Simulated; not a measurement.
A set of 12 reactions (hydrolysis), with CCSD(T)/CBS values in kJ/mol:

```tsv
reaction	ΔE
`OC[SiH2][AsH2]` + H₂O → `O[SiH2][AsH2]` + CH₃OH	-95.1
`[SH][Cd][Cl]` + H₂O → `[OH][Cd][Cl]` + H₂S	91.8
`[SH][Ge][Br]` + H₂O → `[OH][Ge][Br]` + H₂S	5.6
`C[Si]1(F)CS1` + H₂O → `O[Si]1(F)CS1` + CH₄	-94.5
`O[SiH2]B(F)Br` + H₂O → `O[SiH2]B(O)F` + HBr	-53.1
`CC[O][Ti]([Cl])([O]CC)[O]CC` + H₂O → `CC[O][Ti]([OH])([O]CC)[O]CC` + HCl	59.5
`[F][In]([SH])[SH]` + H₂O → `[OH][In]([F])[SH]` + H₂S	65.3
`N[SiH2]CS[SiH3]` + H₂O → `OCS[SiH3]` + `N[SiH3]`	93.3
`[OH][Sn]([F])([F])[SiH3]` + H₂O → `[OH][Sn]([OH])([F])[F]` + SiH₄	31.1
`O[SiH](F)[Si](O)(O)O` + H₂O → `O[Si](O)(O)O` + `O[SiH2]F`	-139.5
`C=C([SiH3])[SiH2][SiH3]` + H₂O → `C=C([SiH3])[SiH2]O` + SiH₄	-87.1
`C#C[SiH2]CO` + H₂O → `C#C[SiH2]O` + CH₃OH	-102.6
```

Gas-phase electronic energies from the program, PBE0-D4/def2-TZVP geometries. CCSD(T)/CBS is the MP2 limit (def2-TZVPP, def2-QZVPP) plus CCSD(T) − MP2 in def2-TZVPP, frozen cores. This one scheme is used for every species. Functionals use def2-TZVPP. B3LYP here is the variant with VWN-RPA as its local correlation; programs differ in this. def2 core potentials past Kr. For As, Br, Cd, Ge, In, Sn, Ti outer-core shells are correlated without core-valence functions, which leaves a few kJ/mol of doubt a bond. Scalar relativity is left out up to krypton. One conformer a species, not always the lowest.

**Question.** Give the mean, mean absolute and largest difference (level minus CCSD(T)/CBS, kJ/mol) for: PBE-D4, PBE0-D4, B3LYP-D4, ωB97X-V, ωB97M-V, B2PLYP, r2SCAN, PBE0, B3LYP, HF/def2-TZVPP, CCSD/def2-TZVPP, HF/def2-QZVPP, HF/CBS(def2), MP2/CBS(def2). (Best estimate.)

**Answer.** Computed: 
```csv
level,mean,mean absolute,largest
PBE-D4,5.3,9.3,27.0
PBE0-D4,4.8,6.9,14.7
B3LYP-D4,-3.3,4.9,-11.2
ωB97X-V,-5.6,6.0,-12.9
ωB97M-V,-4.4,4.4,-8.9
B2PLYP,-8.1,8.1,-13.0
r2SCAN,-4.2,4.2,-13.3
PBE0,1.3,5.7,-13.9
B3LYP,-9.3,9.3,-21.9
HF/def2-TZVPP,-18.0,19.1,-32.6
CCSD/def2-TZVPP,-6.5,6.5,-10.7
HF/def2-QZVPP,-18.7,19.2,-33.6
HF/CBS(def2),-18.7,19.2,-33.7
MP2/CBS(def2),1.8,4.1,9.3
```

The largest T1 diagnostic in the set is 0.020, for `CC[O][Ti]([Cl])([O]CC)[O]CC` (customary mark 0.02).

CCSD(T)/CBS is a level of theory with its own doubt, and the functionals carry their triple-zeta basis error, so these figures describe this set and don't rank the functionals.

Wall-clock times of runs on species here (2 to 27 atoms): PBE-D4/def2-TZVPP single point (33 runs), 0.2 to 7 s each on 2 to 11 threads, plus one NVIDIA H100 GPU for 5 of the runs; B97M-V/def2-TZVPP single point (27 runs), 0.55 to 14 s each on 2 to 11 threads, plus one NVIDIA H100 GPU for 2 of the runs; MP2/def2-QZVPP single point (23 runs), 3.6 to 85 s each on 2 to 11 threads, plus one NVIDIA H100 GPU for 5 of the runs; PBE0-D4/def2-TZVP vibrational analysis (25 runs), 0.8 s to 4.3 min each on 2 to 4 threads. They ran on various AMD EPYC, Arm Neoverse and Intel Xeon processors (where recorded). Some hosts and some GPUs were shared with other jobs. The program was a development build.
